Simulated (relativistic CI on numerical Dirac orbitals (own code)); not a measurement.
## Bk76+: computed level list

Method of calculation: Dirac-Coulomb-Breit CI, orbitals from a KLI potential per configuration, model QED (radiative potential, 1s self-energy scaled to tabulated hydrogen-like ionisation energies), unscaled Slater integrals (own radial code, finite nucleus).

Configuration list (outside the closed core [Ne]): 3s²3p⁶3d³, 3s²3p⁵3d⁴, 3s3p⁶3d⁴, 3s²3p⁶3d²4s, 3s²3p⁶3d²4p, 3s²3p⁶3d²4d, 3s²3p⁵3d³4s, 3s²3p⁶3d²4f, 3s²3p⁵3d³4p, 3s²3p⁶3d4s4p, 3s3p⁶3d³4s, 3p⁶3d⁵, 3p⁵3d⁶, 3p⁵3d⁵4s, 3s²3p⁶3d4s², 3s²3p⁶4s²4p, 3s²3p⁶4s²4d, 3p⁶3d⁴4s, 3p⁵3d⁴4s². Double excitations out of closed p, d and f shells are left out; levels of such configurations are missing from the list, as are those of other unlisted configurations, and high levels can miss mixing partners. These lack a partner that the ground configuration has and come out too high: 3s²3p⁵3d³4p.

The lowest level is 3s²3p⁶3d³ ²D3/2, with 43 % of that term; Hund's rules for 3s²3p⁶3d³ give ⁴F with J = 3/2, of which the calculation keeps J, while another term leads.

```tsv
No.	Configuration	Term	J	E (eV)	%	Next component (%)	Lifetime (s)
1	3s²3p⁶3d³	²D	3/2	0.000	43	38 ⁴F	
2	3s²3p⁶3d³	⁴F	5/2	250.088	77	20 ²D	5.88e-09
3	3s²3p⁶3d³	⁴P	3/2	258.704	38	35 ⁴F	7.54e-09
4	3s²3p⁶3d³	²H	9/2	261.871	50	40 ²G	
5	3s²3p⁶3d³	²G	7/2	264.067	51	25 ²F	1.17e-05
6	3s²3p⁶3d³	⁴P	1/2	266.514	55	45 ²P	2.07e-08
7	3s²3p⁶3d³	²D	5/2	303.172	53	25 ²F	1.03e-07
8	3p⁵3d⁴(1S)	²P°	3/2	415.086	20	20 ⁴D°	3.04e-11
9	3s²3p⁶3d³	⁴F	7/2	511.822	73	25 ²G	3.58e-09
10	3s²3p⁶3d³	⁴F	9/2	518.228	47	39 ²H	5.99e-09
11	3s²3p⁶3d³	⁴P	3/2	527.622	40	36 ²D	3.33e-09
12	3s²3p⁶3d³	²H	11/2	530.301	100		1.64e-08
13	3s²3p⁶3d³	²P	1/2	531.779	55	45 ⁴P	4.89e-09
14	3s²3p⁶3d³	⁴P	5/2	532.131	46	35 ²D	5.74e-09
15	3s²3p⁶3d³	²F	7/2	545.137	73	24 ²G	1.28e-08
16	3s²3p⁶3d³	²F	5/2	547.479	49	36 ²D	9.24e-09
17	3s²3p⁶3d³	²D	3/2	578.717	86	11 ²P	8.00e-09
18	3p⁵3d⁴(3P)	⁴D°	5/2	655.866	30	20 ⁶D°	2.75e-11
19	3p⁵3d⁴(5D)	⁴P°	1/2	666.908	27	25 ²P°	1.28e-11
20	3p⁵3d⁴(3P)	²D°	3/2	667.924	25	22 ⁴F°	4.08e-11
21	3p⁵3d⁴(3F)	⁴F°	9/2	669.385	26	23 ²G°	3.56e-11
22	3p⁵3d⁴(3F)	²F°	7/2	670.533	27	22 ⁴D°	2.98e-11
23	3p⁵3d⁴(1G)	²H°	11/2	673.047	31	29 ⁴G°	5.97e-11
24	3s²3p⁵3d⁴	²F°	7/2	679.533	21	19 ²G°	2.26e-11
25	3p⁵3d⁴(3F)	²F°	5/2	687.859	24	24 ²D°	1.75e-11
26	3p⁵3d⁴(3F)	⁴D°	3/2	695.386	21	17 ⁴P°	1.83e-11
27	3p⁵3d⁴(3F)	²G°	9/2	698.468	32	20 ⁴F°	6.42e-11
28	3p⁵3d⁴(3F)	⁴D°	5/2	698.749	24	18 ²D°	3.96e-11
29	3p⁵3d⁴(1F)	²F°	7/2	705.073	25	24 ⁴F°	3.87e-11
30	3p⁵3d⁴(5D)	⁴D°	1/2	729.928	41	35 ²P°	2.44e-13
```

Energies count from the lowest computed level; ° marks odd parity; lifetimes are radiative, by E1, M1, E2, M2, E3 decay to levels of this space only; some are left blank where a channel outside the calculation adds to the decay or the decay crosses a small, uncertain gap. Percentages are summed over parent terms; the parents shown are those of the largest component, closed shells are left out there.

The mean weight of the leading LS term, summed over parents, in these 30 levels is 44 %, and that of the leading jj configuration (from the same eigenvectors) 99 %, so jj coupling describes them better and the LS labels are nominal.

At this charge energies of transitions that change n are usually good to better than 1 %, and those within a shell (Δn = 0) to a few per cent.

LS names give the leading component of a level, which can be under half, so a name can repeat, a term be missing and a line seem to break the LS rules.

Run time: the run behind this took 2 s of wall time on one thread of Arm Neoverse N1. The host was shared with other jobs, which can slow a run.
